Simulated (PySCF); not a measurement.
Trends in electronic spectra. Computed, not measured: TDDFT wB97X-D/def2-SVPD, vertical, gas phase, core orbitals frozen in the response in PySCF. Geometries: GFN2-xTB; one conformer of each isolated species. Triplets are in the Tamm–Dancoff approximation. 'Strongest' means the level of largest summed f among the lowest 8 singlets; it needn't be the same kind of state in each.

Question: Rank by computed lowest triplet energy, lowest first.
A. `CCN([SiH3])NC`
B. `C=CCC[SiH2][SiH2]Cl`
C. `FC1CC(=COC=1)CF`
D. `C=C1C=C(OC(F)F)C1`

Answer: D (3.63 eV), C (4.02 eV), B (4.63 eV), A (5.86 eV).

```csv
SMILES,T1 (eV),f (S1),strongest (eV),α (au),first f ≥ 0.01 (nm),LUMO (eV),S1 mainly
C=C1C=C(OC(F)F)C1,3.63,0.514,5.94,78.9,209,1.22,H→L (96%)
FCC1=COC=C(F)C1,4.02,0.035,7.80,71.6,227,1.75,H→L (98%)
C=CCC[SiH2][SiH2]Cl,4.63,0.064,7.33,119.5,194,1.05,H-1→L (57%)
CCN([SiH3])NC,5.86,0.001,7.58,80.9,183,2.11,H→L (62%)
```

H and L stand for HOMO and LUMO.

Cost: 4 timed runs behind this (TDDFT wB97X-D/def2-SVPD; inputs of 15 to 18 atoms) took 47 to 98 s of wall time each, on one thread of various Arm Neoverse processors. The hosts were shared with other jobs.
